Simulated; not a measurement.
Consider the ligand exchange at a B–Br bond: `COB(N)Br` + NH₃ → `COB(N)N` + HBr.

Calculated with an electronic-structure code (gas phase, PBE0-D4/def2-TZVP geometries, no zero-point term in ΔE). CBS: MP2 limit from def2 TZ/QZ plus the TZ coupled-cluster correction, frozen cores. This one scheme is used for every species. DFT in def2-TZVPP. For Br outer-core shells are correlated without core-valence functions, which leaves a few kJ/mol of doubt a bond. Scalar relativity is left out up to krypton. Each species was taken in one conformer, which may not be the lowest.

| level | ΔE (kcal/mol) |
| --- | --- |
| PBE0-D4 | 1.9 |
| HF/CBS(def2) | -0.6 |

(1) What does CCSD(T)/CBS give? (An estimate is asked.)

Largest T1 diagnostic among the species: 0.010.

Answers

(1) Computed: +2.3 kcal/mol. The listed levels differ from it by -0.4, -2.9 kcal/mol.

In def2-TZVPP, CCSD(T) changes the Hartree–Fock value by +2.1 kcal/mol (the triples alone add +0.7 kcal/mol) and MP2 changes it by +3.5 kcal/mol.

CCSD(T)/CBS has its own doubt, a few kJ/mol and more with outer-core shells, so smaller differences from it don't rank the levels.

Wall-clock times of runs on species here: PBE0-D4/def2-TZVP relaxation (4 runs), 2.4 to 39 s each. They ran on 2 to 4 threads of AMD EPYC 7R13 or Arm Neoverse V2, plus one NVIDIA H100 GPU for one of the runs. Shared hosts and GPUs; development build.
